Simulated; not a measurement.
The numbers below are computed, except where a source is named.
Exchange energies: the exact (Fock) value of the Kohn-Sham orbitals and density-functional approximations, as 100 (|E| - |E exact|)/|E exact|, negative where the magnitude is too small. Species: Ge4+ [Ar] 3d10; Lu+ [Xe] 4f14 6s2. Level of theory: non-relativistic Kohn-Sham, PBE, spin-polarised, spherical densities, point nucleus (a radial shooting solver on a logarithmic mesh with Libxc functionals). Every spin shell is full or empty, so the densities are truly spherical. Functionals are evaluated on that one density, not self-consistently.

exact (hartree): Ge4+ -76.3357; Lu+ -282.260
LDA: Ge4+ -5.80; Lu+ -3.81
revPBE: Ge4+ -0.13; Lu+ -0.02
RPBE: Ge4+ -0.05; Lu+ +0.02
PW91: Ge4+ +0.07; Lu+ +0.28
PW86: Ge4+ +0.15; Lu+ -0.10
OPTX: Ge4+ +0.89; Lu+ +1.97
WC: Ge4+ -0.98; Lu+ -0.43
AM05: Ge4+ -5.25; Lu+ -3.59
SOGGA: Ge4+ -2.60; Lu+ -1.67
EV93: Ge4+ +0.24; Lu+ -0.24
TPSS: Ge4+ +0.03; Lu+ -0.17
revTPSS: Ge4+ -0.69; Lu+ -0.69
MS2: Ge4+ -0.35; Lu+ -0.44
MVS: Ge4+ +0.08; Lu+ +0.21

Time and hardware: of two timed runs behind this, the shorter took 0.23 s of wall time and the longer 0.43 s, on one thread (processor not recorded).
